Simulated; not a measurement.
A made-up structure of C$_{2}$H$_{4}$BS (charge -1), closed shell:

```
8
angstrom
B 0.4354 1.2550 0.0459
C 0.0727 -0.2363 -0.0936
C -0.7400 -1.2710 0.1176
S 1.6184 -0.0720 -0.9045
H -0.0886 2.0687 -0.6854
H 0.8878 1.6648 1.0940
H -1.6730 -1.1336 0.6607
H 1.1910 0.5122 0.4930
```

It is relaxed with PBE-D4/def2-SVPD and then PBE0-D4/def2-TZVPD. Atoms count as bonded within 1.22 times the sum of their covalent radii (H–H: 0.88 Å). The end point is not checked to be a true minimum.

Task: Does its bonding change? (A judgement: the text doesn't fix the answer.)

Result: By the calculation: Yes. Formed: none; broken: B1–H8, C2–S4.

Where it ends: The first stage lowers the energy by 5.17 eV in 15 steps. It ends as C₂H₄BS ([CH][C][BH2][SH]), total charge -1:
| atom | x (Å) | y (Å) | z (Å) |
| --- | --- | --- | --- |
| B1 | 0.3870 | 1.2126 | -0.0405 |
| C2 | -0.5680 | -0.0088 | 0.2003 |
| C3 | -1.3109 | -0.9471 | 0.4081 |
| S4 | 2.1168 | 0.6473 | -0.7656 |
| H5 | -0.0593 | 1.9517 | -0.9042 |
| H6 | 0.5596 | 1.8326 | 0.9969 |
| H7 | -1.9550 | -1.7763 | 0.5803 |
| H8 | 2.5337 | -0.1242 | 0.2526 |

Labels in which every atom is bracketed show which atoms are joined, not bond orders.

For scale, one of the runs: PBE0-D4/def2-TZVPD relaxation, 193 basis functions, launched by `dft run in.yaml --threads 2 --pin off --events-out ev --progress --plain --max-ram 4352MiB`. The run took about 40 s on 2 CPU threads of an Arm Neoverse V2 (shared host).
